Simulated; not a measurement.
Results of a calculation; reference values are marked as such.
Am9+, 86 electrons, occupied as [Hg] 5f4 6p2 (not the ground configuration).

Code: a radial shooting solver on a logarithmic mesh with Libxc functionals. Model: scalar-relativistic Kohn-Sham, r2SCAN, spin-polarised, spherical densities, finite nucleus; open shells are filled with parallel spins first (spin-orbit coupling, left out, can overturn this in heavy ions); meta-GGA in the generalised Kohn-Sham scheme; Fermi nuclear charge, rms radius 5.9048 fm.

Energy parts (Ry):
total: -60699.6864
kinetic: 72289.4601
electron-nucleus: -153653.8726
Hartree: 21656.6804
exchange-correlation: -991.9543

Orbitals (lengths in bohr, moments of r in powers of bohr; r(max) is where P^2 peaks):
orbital,occ.,eigenvalue (Ry),r(max),<r>,<r^4>,<1/r>
1s up,1,-9236.665,0.007661,0.01301,1.651e-07,130.0
1s down,1,-9236.651,0.007661,0.01301,1.651e-07,130.0
2s up,1,-1759.209,0.04594,0.05458,0.00002223,30.69
2s down,1,-1759.207,0.04594,0.05458,0.00002223,30.69
2p up,3,-1447.073,0.03961,0.05131,0.00002091,25.17
2p down,3,-1447.065,0.03961,0.05131,0.00002091,25.17
3s up,1,-457.1592,0.1302,0.1408,0.0007809,11.29
3s down,1,-457.0924,0.1302,0.1408,0.0007807,11.29
3p up,3,-370.8819,0.1338,0.1458,0.0009551,9.747
3p down,3,-370.8109,0.1338,0.1458,0.0009549,9.748
3d up,5,-299.3111,0.1097,0.1329,0.0007423,8.998
3d down,5,-299.2552,0.1097,0.1329,0.0007420,8.998
4s up,1,-126.4291,0.2895,0.3038,0.01547,4.933
4s down,1,-126.3885,0.2896,0.3039,0.01548,4.931
4p up,3,-98.17214,0.3107,0.3283,0.02178,4.312
4p down,3,-98.14206,0.3108,0.3284,0.02177,4.311
4d up,5,-70.81658,0.3135,0.3402,0.02716,3.892
4d down,5,-70.78003,0.3136,0.3402,0.02712,3.892
4f up,7,-42.36026,0.2712,0.3336,0.02972,3.549
4f down,7,-42.29521,0.2713,0.3335,0.02959,3.550
5s up,1,-35.92050,0.5979,0.6273,0.2692,2.240
5s down,1,-35.71250,0.5967,0.6257,0.2665,2.248
5p up,3,-27.05674,0.6642,0.7046,0.4383,1.933
5p down,3,-26.79185,0.6627,0.7022,0.4318,1.941
5d up,5,-17.87952,0.7431,0.8120,0.8210,1.631
5d down,5,-17.55044,0.7409,0.8070,0.7995,1.642
6s up,1,-12.60016,1.222,1.280,4.491,1.042
6s down,1,-12.10025,1.216,1.277,4.500,1.048
6p up,2,-9.97543,1.402,1.468,7.797,0.8924
6p down,0,-9.47055,1.403,1.474,7.963,0.8888
5f up,4,-9.23732,0.9056,1.061,2.713,1.210
5f down,0,-8.80996,0.8956,1.049,2.616,1.226
6d up,0,-7.13766,1.683,1.769,16.82,0.7372
6d down,0,-6.66405,1.687,1.772,16.82,0.7322
7s up,0,-6.07912,2.314,2.323,47.61,0.5734
7s down,0,-5.63101,2.278,2.280,45.34,0.5909
7p up,0,-5.08286,2.671,2.668,82.05,0.4921
6f up,0,-4.52568,2.329,2.411,60.42,0.5527

The highest occupied level is 5f up at -125.68 eV. The configuration is held as typed, so some empty levels lie below it. Spin moment in Bohr magnetons: 6. Summed over all electrons, <r^2> = 29.73 bohr^2, which gives a Langevin (diamagnetic) susceptibility term of -23.5 x 10^-6 cm^3/mol. The density falls to 0.001 e/bohr^3 at r = 2.74 bohr.

The run behind this took 0.27 s of wall time on one thread (processor not recorded).
